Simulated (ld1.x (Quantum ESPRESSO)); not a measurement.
What one change does to a pseudopotential (neptunium (Np), TM)

| Property | Result |
| --- | --- |
| Element | neptunium |
| Generator | ld1.x (Quantum ESPRESSO) 7.5 |
| Type | norm-conserving Troullier–Martins (Kleinman–Bylander form) |
| Functional | PBE |
| Relativity | scalar-relativistic |
| Frozen core | [Xe] 4f14 5d10 |
| Valence charge | 15 |
| Reference configuration | 5f4 6s2 6p6 6d1 7s0 7p0 (charge +2) |
| Partial waves | 6p (bound): rc 2.75 bohr; 6d (bound): rc 2.40 bohr; 5f (bound): rc 1.10 bohr; 6s (bound): rc 2.00 bohr |
| Local potential | the s channel |
| Core correction | none |

Change: local potential the f channel.

Cutoffs: the cutoffs (Ry, on a coarse ladder) from which the occupation-weighted sum of valence levels, in a spherical-Bessel basis at the reference potential, stays within 10 and 1 mRy of its value at 400 Ry; they do not see the model core or the augmentation charge, which bear on the density cutoff. Errors are all-electron minus pseudo energies relative to the spin-unpolarised reference configuration.

**Question.** Predict the effect on cutoff, ghosts and configuration errors.

**Answer.** The potential gets neither clearly harder nor softer (160 Ry and 180 Ry → 160 Ry and 180 Ry); a bound ghost appears in d, p, s, which as a rule spoils a file; the number of tests that count goes from 7 to 2; the range in which the f phases agree widens (upper end 0.5 → at the end of the scan). In the separable form a ghost depends on how the local part lies against the semilocal potential of the channel, so the choice of the local part can create or remove one.

```tsv
quantity	base	changed
cutoff, loose	160 Ry	160 Ry
cutoff, tight	180 Ry	180 Ry
loose cutoff by channel (10 mRy a level)	p 10 Ry, d 8 Ry, f 140 Ry, s 35 Ry	s 35 Ry, p 10 Ry, d 8 Ry, f 120 Ry
bound ghosts	none	s, p, d
tests counted (converged, no solver errors)	7 of 7	2 of 7
error for 5f4 6s2 6p6 6d0 7s0 7p0, meV [ΔE 18.35 eV]	-11	-11
error for 5f3 6s2 6p6 6d0 7s0 7p0, meV [ΔE 52.55 eV]	+216	+182
s: phases at 3.00 bohr within 0.05 rad from the reference energy up to (Ry; the scan ends near 5)	-1.8	-1.7
p: phases at 3.00 bohr within 0.05 rad from the reference energy up to (Ry; the scan ends near 5)	-0.7	-0.5
d: phases at 3.00 bohr within 0.05 rad from the reference energy up to (Ry; the scan ends near 5)	1.5	2.0
f: phases at 3.00 bohr within 0.05 rad from the reference energy up to (Ry; the scan ends near 5)	0.5	to the end of the scan
```

Changed file: Tests not counted: 5f4 6s2 6p6 6d1 7s2 7p0 (pseudo-atom not self-consistent, printed error -1580 eV); 5f4 6s2 6p6 6d1 7s1 7p0 (solver errors, printed error -2.8 eV); 5f4 6s2 6p6 6d1 7s0 7p2 (solver errors, printed error -20.2 eV); 5f4 6s2 6p6 6d0 7s2 7p0 (solver errors, printed error -11.9 eV); 5f4 6s2 6p6 6d1 7s0 7p1 (solver errors, printed error -2.0 eV). A true bound ghost makes a file unfit for plane-wave use even where its test errors are small: the radial tests pick states by their node count and pass the ghost by. Where a test does run into it, the solver fails or the error is huge.

The phases are scanned on a grid, which can step over a narrow ghost, so a range of agreement may be shorter than given.

Run times: of two timed runs behind this, the shorter needed 2.6 s of wall time and the longer 5.5 s, on one thread (processor not recorded).
